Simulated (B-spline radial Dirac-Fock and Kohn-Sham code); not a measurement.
# Ionisation energies of radon ions, computed and tabulated

The computed values come from a radial atomic solver: Dirac-Fock energy differences between relaxed states, corrected for Breit and QED terms. Each value is the difference of the configuration-average energies of two neighbouring ions in their tabulated ground configurations. Correlation energy is missing from these numbers. NIST's values refer to the lowest levels; many for high charge states are themselves semi-empirical or theoretical. Where a p, d or f shell is open in either ion the computed value averages over both j values and all terms, while the table refers to the lowest levels; that difference holds spin-orbit splitting (largest in heavy or highly charged ions), term energies where several electrons share open shells, and correlation, and it can reach 10 % or more.

| ion | configuration | computed (eV) | NIST (eV) | kind | NIST − computed (eV) |
| --- | --- | --- | --- | --- | --- |
| Rn³⁴⁺ | [Kr] 4d10 4f6 | 1372.3 | 1390 ± 70 | theoretical | +17.72 |
| Rn³⁵⁺ | [Kr] 4d10 4f5 | 1435.9 | 1460 ± 70 | theoretical | +24.07 |
| Rn³⁶⁺ | [Kr] 4d10 4f4 | 1500.6 | 1520 ± 80 | theoretical | +19.37 |
| Rn³⁷⁺ | [Kr] 4d10 4f3 | 1566.4 | 1590 ± 70 | theoretical | +23.61 |
| Rn³⁸⁺ | [Kr] 4d10 4f2 | 1633.2 | 1660 ± 90 | theoretical | +26.81 |
| Rn³⁹⁺ | [Kr] 4d10 4f1 | 1701.0 | 1720 ± 90 | theoretical | +18.97 |
| Rn⁴⁰⁺ | [Kr] 4d10 | 2047.9 | 2033 ± 4 | theoretical | -14.93 |
| Rn⁴¹⁺ | [Kr] 4d9 | 2112.1 | 2094 ± 4 | theoretical | -18.14 |
| Rn⁴²⁺ | [Kr] 4d8 | 2177.0 | 2158 ± 4 | theoretical | -18.97 |
| Rn⁴³⁺ | [Kr] 4d7 | 2242.4 | 2227 ± 4 | theoretical | -15.44 |

Problem. Where in this range is the largest relative jump, and why?

Solution. From Rn³⁹⁺ (1701.0 eV) to Rn⁴⁰⁺ (2047.9 eV), a factor of 1.20. The configuration goes from [Kr] 4d10 4f1 to [Kr] 4d10, so the next electron comes out of a deeper subshell.
